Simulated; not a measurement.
Molecular dynamics, step by step

CH6Cl2Si, singlet, PBE0-D4/def2-SVP. Settings (timestep in fs, temperature in K; T counts 24 degrees of freedom):

```yaml
hamiltonian: {xc: pbe0, dispersion: d4}
md: {n_steps: 60, timestep: 0.75, temperature: 500, ensemble: nve, seed: 582, initial_velocities: maxwell_boltzmann}
```

Start, the saddle point found with PBE0-D4 in triple zeta (not stationary at another level):

```csv
atom,x (Å),y (Å),z (Å)
Si1,-0.5842,0.5906,-0.4100
C2,0.9688,-0.6085,0.3641
Cl3,-1.6554,-0.1900,-1.9943
Cl4,-1.2165,2.1630,0.7707
H5,0.4515,1.3124,-1.1886
H6,-0.3991,-0.6379,0.6058
H7,-1.4794,-0.3892,0.5661
H8,0.9457,-1.4442,1.0777
H9,1.5916,0.1809,0.7859
H10,1.3769,-0.9769,-0.5775
```

```
step  time (fs)  potential energy less the start (meV)  kinetic energy (meV)  T (K)
   0       0.00                                    0.0                 517.0    500
   4       3.00                                  279.3                 245.3    237
   8       6.00                                  342.1                 181.9    176
  12       9.00                                  269.2                 254.5    246
  16      12.00                                  174.9                 348.7    337
  20      15.00                                 -109.3                 629.5    609
  24      18.00                                 -209.6                 736.6    712
  28      21.00                                -1081.0                1594.7   1542
  32      24.00                                -1487.1                2010.7   1944
  36      27.00                                -1782.4                2311.7   2236
  40      30.00                                -1788.4                2315.1   2239
  44      33.00                                -2113.3                2620.1   2534
  48      36.00                                -2110.3                2616.6   2530
  52      39.00                                -1844.9                2373.4   2295
  56      42.00                                -2124.4                2649.4   2562
  60      45.00                                -2206.1                2730.2   2640
```

Step 12, positions (Å) and forces (eV/Å):

| atom | x | y | z | Fx | Fy | Fz |
| --- | --- | --- | --- | --- | --- | --- |
| Si1 | -0.590 | 0.620 | -0.395 | 0.069 | -0.998 | -1.040 |
| C2 | 0.944 | -0.600 | 0.378 | 1.558 | -0.671 | -1.691 |
| Cl3 | -1.658 | -0.210 | -2.015 | 0.123 | 0.165 | 0.054 |
| Cl4 | -1.201 | 2.157 | 0.780 | -0.344 | 0.638 | 0.604 |
| H5 | 0.402 | 1.364 | -1.215 | 0.189 | -0.040 | 0.010 |
| H6 | -0.460 | -0.580 | 0.686 | -0.343 | -0.421 | -0.407 |
| H7 | -1.580 | -0.436 | 0.438 | 0.596 | 0.131 | 0.628 |
| H8 | 1.058 | -1.450 | 1.083 | -0.500 | 0.183 | 0.009 |
| H9 | 1.648 | 0.167 | 0.717 | -0.014 | 0.307 | 0.281 |
| H10 | 1.441 | -1.007 | -0.616 | -1.334 | 0.705 | 1.552 |

Step 20, positions (Å) and forces (eV/Å):

| atom | x | y | z | Fx | Fy | Fz |
| --- | --- | --- | --- | --- | --- | --- |
| Si1 | -0.587 | 0.630 | -0.403 | 1.800 | -1.208 | -0.704 |
| C2 | 0.961 | -0.588 | 0.377 | -0.710 | 1.207 | -0.430 |
| Cl3 | -1.659 | -0.223 | -2.028 | 0.161 | 0.289 | 0.899 |
| Cl4 | -1.195 | 2.160 | 0.792 | -0.534 | 0.069 | 0.441 |
| H5 | 0.411 | 1.371 | -1.216 | 0.003 | 0.130 | -0.168 |
| H6 | -0.618 | -0.704 | 0.600 | -1.724 | 0.138 | 0.660 |
| H7 | -1.575 | -0.523 | 0.667 | 0.495 | -0.270 | -0.087 |
| H8 | 0.939 | -1.404 | 1.122 | -0.373 | 0.076 | -0.086 |
| H9 | 1.633 | 0.202 | 0.749 | 0.165 | -0.157 | -0.221 |
| H10 | 1.231 | -0.976 | -0.600 | 0.717 | -0.274 | -0.305 |

Step 36, positions (Å) and forces (eV/Å):

```json
{"atom": "Si1", "x": "-0.493", "y": "0.620", "z": "-0.449", "Fx": "1.756", "Fy": "0.870", "Fz": "-1.083"}
{"atom": "C2", "x": "0.900", "y": "-0.473", "z": "0.314", "Fx": "-0.306", "Fy": "-1.012", "Fz": "-1.692"}
{"atom": "Cl3", "x": "-1.657", "y": "-0.239", "z": "-2.025", "Fx": "0.096", "Fy": "0.130", "Fz": "1.435"}
{"atom": "Cl4", "x": "-1.199", "y": "2.162", "z": "0.827", "Fx": "-0.306", "Fy": "-1.191", "Fz": "-0.276"}
{"atom": "H5", "x": "0.306", "y": "1.488", "z": "-1.332", "Fx": "0.138", "Fy": "0.244", "Fz": "-0.218"}
{"atom": "H6", "x": "-1.683", "y": "-1.192", "z": "0.898", "Fx": "2.282", "Fy": "-2.592", "Fz": "-2.397"}
{"atom": "H7", "x": "-2.071", "y": "-0.802", "z": "1.281", "Fx": "-2.490", "Fy": "2.501", "Fz": "2.484"}
{"atom": "H8", "x": "0.505", "y": "-1.156", "z": "1.070", "Fx": "0.345", "Fy": "-0.155", "Fz": "0.279"}
{"atom": "H9", "x": "1.746", "y": "0.127", "z": "0.667", "Fx": "-0.319", "Fy": "0.439", "Fz": "0.418"}
{"atom": "H10", "x": "1.408", "y": "-1.092", "z": "-0.531", "Fx": "-1.195", "Fy": "0.768", "Fz": "1.050"}
```

Last step (60):

```xyz
10
angstrom
Si -0.2861 0.7487 -0.6539
C 0.7746 -0.4182 0.2653
Cl -1.6433 -0.2524 -1.9203
Cl -1.2164 2.0743 0.8514
H 0.3825 1.7318 -1.5466
H -3.8426 -2.0044 1.8401
H -3.2655 -1.4751 2.1550
H 0.1953 -0.8469 1.0841
H 1.4500 0.3677 0.6662
H 1.1488 -1.0864 -0.3967
```

The run took about 28 s on 4 CPU threads of an AMD EPYC 9R45 (shared host).
